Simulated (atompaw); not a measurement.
# What one change does to a pseudopotential (Am, PAW (atompaw))

```
Element                 : Am (Z = 95)
Generator               : atompaw 4.2.0.5
Type                    : PAW
Functional              : PBE
Relativity              : scalar-relativistic
Frozen core             : [Xe] 4f14 5d10 5f7
Valence charge          : 10
Reference configuration : 6s2 6p6 6d0 7s2 7p0
Partial waves           : 6s (bound): rc 1.50 bohr; 7s (bound): rc 3.00 bohr; 6p (bound): rc 2.85 bohr; 7p (bound, empty): rc 3.00 bohr; 6d (bound, empty): rc 3.00 bohr; 6d channel at 1.4 Ry: rc 3.00 bohr
Local potential         : troulliermartins scheme with l = 3 at -0.5 Ry, radius 2.85 bohr
Core correction         : smooth core density matched at 2.10 bohr
Augmentation charge     : sinc compensation charge, radius 2.60 bohr; PAW radius 3.00 bohr; waves and projectors: custom polynom2 7 10 vanderbiltortho
```

All-electron outer shells of the reference configuration (PBE, scalar-relativistic, ld1.x):

```csv
shell,level (eV),outermost node (bohr),outermost maximum (bohr)
5d,-111.16,0.41,0.75
6s,-50.82,0.73,1.26
6p,-22.86,0.83,1.52
7s,-3.88,1.66,3.43
5f,-2.53,0.41,0.96
6d,-1.18,1.01,2.45
7p,-0.94,2.15,5.12
```

Change: waves 6s (bound); 7s (bound); 6p (bound); 7p (bound); 6d (bound); 6d channel at 1.4 Ry; augmentation sinc compensation charge, radius 2.60 bohr; PAW radius 3.00 bohr; waves and projectors: bloechl.

Cutoffs: the cutoffs (Ry, on a coarse ladder) from which the occupation-weighted sum of valence levels, in a spherical-Bessel basis at the reference potential, stays within 10 and 1 mRy of its value at 400 Ry; they do not see the model core or the augmentation charge, which bear on the density cutoff.

Problem. What does the change do?

Solution. The potential gets harder (25 Ry and 50 Ry → 55 Ry and 70 Ry); the bound ghosts move from f, p, s to f; the range in which the p phases agree narrows (upper end at the end of the scan → 0.5).

| quantity | base | changed |
| --- | --- | --- |
| cutoff, loose | 25 Ry | 55 Ry |
| cutoff, tight | 50 Ry | 70 Ry |
| loose cutoff by channel (10 mRy a level) | s 18 Ry, p 10 Ry | s 40 Ry, p 35 Ry |
| bound ghosts | s, p, f | f |
| s: phases at 3.01 bohr within 0.05 rad from the reference energy up to (Ry; the scan ends near 5) | 3.7 | 4.4 |
| p: phases at 3.01 bohr within 0.05 rad from the reference energy up to (Ry; the scan ends near 5) | to the end of the scan | 0.5 |
| d: phases at 3.01 bohr within 0.05 rad from the reference energy up to (Ry; the scan ends near 5) | 2.6 | 2.7 |
| lowest overlap eigenvalue by channel | s 0.26, p 0.77, d 0.87 | s 0.08, p 0.14, d 0.24 |

 A true bound ghost makes a file unfit for plane-wave use even where its test errors are small: the radial tests pick states by their node count and pass the ghost by. The cutoffs see the waves, projectors and local potential, not the compensation charge or the core.

Of two timed runs behind this, the shorter took 35 s of wall time and the longer 59 s, on one thread (processor not recorded).
